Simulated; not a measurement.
F4V, charge +1, triplet, at a GFN2-xTB geometry of the parent state (such geometries of metal compounds can be far from the true shape) (the multiplicity is a formal guess); the program with HF/STO-3G.

Here is a job for the program.
Input:
```yaml
crystal:
  periodic: [false, false, false]
  atoms:
    - {symbol: V, position_ang: [-0.00000000, -0.00000000, -0.00000000]}
    - {symbol: F, position_ang: [1.05787016, 0.73619422, -0.92212232]}
    - {symbol: F, position_ang: [0.75522470, -0.97142821, 0.99867095]}
    - {symbol: F, position_ang: [-0.99429019, -0.84029363, -0.90370040]}
    - {symbol: F, position_ang: [-0.81880467, 1.07552761, 0.82715177]}
basis:
  gaussian:
    orbitals: STO-3G
hamiltonian:
  xc: hf
total_charge: 1
magnetization: {spin_polarized: true, initial_magnetization: 2}
```

Task: Write the output that the program gives for this input, abridged.

Result: 
```
Functional definition: HF
540 factors; integrals over basis functions are off by at most 5.2e-4 eV
mean field evaluation 1: about -36052.5860 eV, gradient 3.0e1 eV
mean field evaluation 2: about -36052.7524 eV, gradient 3.0e1 eV
mean field evaluation 4: about -36059.1905 eV, gradient 3.2e0 eV
mean field evaluation 8: about -36059.7119 eV, gradient 8.0e-1 eV
mean field evaluation 16: about -36060.0764 eV, gradient 2.6e0 eV
mean field evaluation 32: about -36060.2142 eV, gradient 1.8e-5 eV
mean field evaluation 64: about -36059.9041 eV, gradient 1.2e0 eV
mean field evaluation 96: about -36060.2142 eV, gradient 1.7e-2 eV
mean field evaluation 128: about -36058.9457 eV, gradient 5.4e0 eV
mean field evaluation 160: about -36059.5028 eV, gradient 7.2e-1 eV
mean field evaluation 192: about -36059.5560 eV, gradient 8.5e-1 eV
mean field evaluation 224: about -36059.3905 eV, gradient 1.2e0 eV
mean field evaluation 256: about -36056.9743 eV, gradient 6.9e0 eV
mean field evaluation 288: about -36056.1830 eV, gradient 7.9e0 eV
mean field evaluation 320: about -36057.0432 eV, gradient 1.4e0 eV
mean field evaluation 352: about -36057.3246 eV, gradient 1.4e0 eV
mean field evaluation 384: about -36056.9059 eV, gradient 3.8e0 eV
mean field evaluation 416: about -36059.4476 eV, gradient 1.3e0 eV
mean field evaluation 448: about -36059.1634 eV, gradient 2.6e0 eV
mean field evaluation 480: about -36059.4787 eV, gradient 4.6e-1 eV
mean field evaluation 512: about -36060.2142 eV, gradient 1.2e-3 eV
mean field -36060.21422442 eV, -1325.1884302562 hartree, gradient 1.2e-6 eV, S^2 2.004756; 6 other end points of the search recorded, 0 dependent functions left out
reference -36060.21422442 eV, -1325.1884302562 hartree; 30, 28 occupied and 8, 10 virtual orbitals, 540 factors
Total energy: -36060.21422442 eV, -1325.1884302562 hartree
```
